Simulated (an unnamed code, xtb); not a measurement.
**Relative energy of two structures of AlGaH3O2+**

Structure a: a singlet given by its coordinates. Structure b: a singlet given by its coordinates. Both are gas-phase species (loosely bound parts included), relaxed with BLYP-D3(BJ)/def2-SVP.

a (Å):

```xyz
7

Al    0.0439   -0.0048    0.6876
Ga    1.8036   -0.8363   -2.3887
O    -1.5087   -0.3530    1.2316
O     0.2266   -0.7532   -0.9612
H    -2.0295   -0.1635    2.0289
H     1.3380    0.7413    1.1500
H    -0.5937   -1.2207   -1.2438
```

Close contacts (Å): Al1–O3 1.68, Al1–O4 1.82, Ga2–O4 2.13, Al1–H6 1.56, O3–H5 0.97, O4–H7 0.99.

b (Å):

```tsv
atom	x (Å)	y (Å)	z (Å)
Al	0.9390	-2.2115	-0.3273
Ga	-0.5656	0.4319	-1.2650
O	-0.4113	-1.9032	-1.4043
O	1.1438	-0.5071	0.0358
H	-0.9635	-2.5139	-1.9287
H	1.7826	-0.0487	0.6142
H	1.6762	-3.5065	0.1320
```

Close contacts (Å): Al1–O3 1.75, Al1–O4 1.75, Ga2–O3 2.34, Ga2–O4 2.34, Al1–H7 1.56, O3–H5 0.98, O4–H6 0.98.

Problem. Which of the two would you expect CCSD(T)/def2-TZVP electronic energies to favour?

Solution. Structure b; the calculation gives E(b) − E(a) = −31.6 kJ/mol.

The same difference at several levels:

| level | geometry | E(b) − E(a) (kJ/mol) | departure from the last row (kJ/mol) | job, with rough time for the two |
| --- | --- | --- | --- | --- |
| BLYP-D3(BJ)/def2-SVP | BLYP-D3(BJ)/def2-SVP | −37.5 | −5.9 | optimisation, 18 s |
| HF/def2-TZVP | BLYP-D3(BJ)/def2-SVP | −21.5 | +10.1 | part of the CCSD(T) run |
| MP2/def2-TZVP | BLYP-D3(BJ)/def2-SVP | −33.0 | −1.4 | part of the CCSD(T) run |
| CCSD(T)/def2-TZVP | BLYP-D3(BJ)/def2-SVP | −31.6 |  | single point, 29 s |

The levels shown agree on the order. The largest departure from CCSD(T)/def2-TZVP is that of HF/def2-TZVP, 10.1 kJ/mol. Levels run at GFN2-xTB geometries aren't shown.

With harmonic frequencies from BLYP-D3(BJ)/def2-SVP (ideal gas, rigid rotor, one conformer each, 298.15 K, 1 atm): the zero-point term adds +1.7 kJ/mol; ΔH is −31.1 and ΔG −24.3 kJ/mol.

The correlated steps freeze 16 core orbitals; the filled d shell of Ga is correlated, in a basis made for valence electrons. Programs: unnamed code; the last row on 2 threads of Intel(R) Xeon(R) 6975P-C (Granite Rapids) on a shared host.
